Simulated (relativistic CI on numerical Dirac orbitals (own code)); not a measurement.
# Calculated levels, Rg¹⁰⁸⁺

These numbers are calculated, not measured: Dirac-Coulomb-Breit CI, orbitals from a KLI potential per configuration, QED by a radiative potential, unscaled Slater integrals (own radial code, finite nucleus).

Configurations in the expansion (outside the closed core 1s2): 2s, 2p, 3s, 3p, 3d, 4s, 4p, 4d, 4f, 5s, 5p, 5d, 5f, 5g. Levels of other configurations are missing.

The lowest level is 2s 2S_1/2, with 100 % of that term; Hund's rules for 2s give 2S with J = 1/2, in agreement.

```
No.  Configuration  Term    J   E (eV)    %  Landé g  Lifetime (s)
  1             2s    2S  1/2      0.0  100    1.863              
  2             2p   2P°  1/2    305.7  100    0.525      9.27e-11
  3             2p   2P°  3/2  11422.7  100    1.246      1.19e-15
  4             3s    2S  1/2  31183.5  100    1.943      3.57e-16
  5             3p   2P°  1/2  31249.5  100    0.607      1.73e-16
  6             3p   2P°  3/2  34574.8  100    1.294      5.83e-16
  7             3d    2D  3/2  34579.0  100    0.760      8.70e-17
  8             3d    2D  5/2  35289.4  100    1.164      1.10e-16
  9             4s    2S  1/2  41527.8  100    1.970      5.73e-16
 10             4p   2P°  1/2  41552.0  100    0.634      3.12e-16
 11             4p   2P°  3/2  42925.7  100    1.312      8.73e-16
 12             4d    2D  3/2  42927.9  100    0.777      1.96e-16
 13             4f   2F°  5/2  43231.0  100    0.836      4.54e-16
 14             4d    2D  5/2  43231.7  100    1.180      2.52e-16
 15             4f   2F°  7/2  43371.6  100    1.123      4.92e-16
 16             5s    2S  1/2  46097.2  100    1.982      9.71e-16
 17             5p   2P°  1/2  46108.7  100    0.646      5.54e-16
 18             5p   2P°  3/2  46797.7  100    1.320      1.41e-15
 19             5d    2D  3/2  46799.0  100    0.785      3.76e-16
 20             5f   2F°  5/2  46954.4  100    0.843      8.57e-16
 21             5d    2D  5/2  46954.8  100    1.187      4.82e-16
 22             5g    2G  7/2  47026.8  100    0.876      1.56e-15
 23             5f   2F°  7/2  47026.9  100    1.130      9.33e-16
 24             5g    2G  9/2  47069.0  100    1.099      1.62e-15
```

Energies count from the lowest computed level; ° marks odd parity; lifetimes are radiative, by E1, M1, E2, M2 decay to levels of this space only.

The mean weight of the leading LS term, summed over parents, in these 24 levels is 100 %, and that of the leading jj configuration (from the same eigenvectors) 100 %.

At this charge energies of transitions that change n are usually good to better than 1 %, and those within a shell (Δn = 0) to a few per cent.

Timing: the calculation behind this needed 0.59 s of wall time on one thread (processor not recorded).
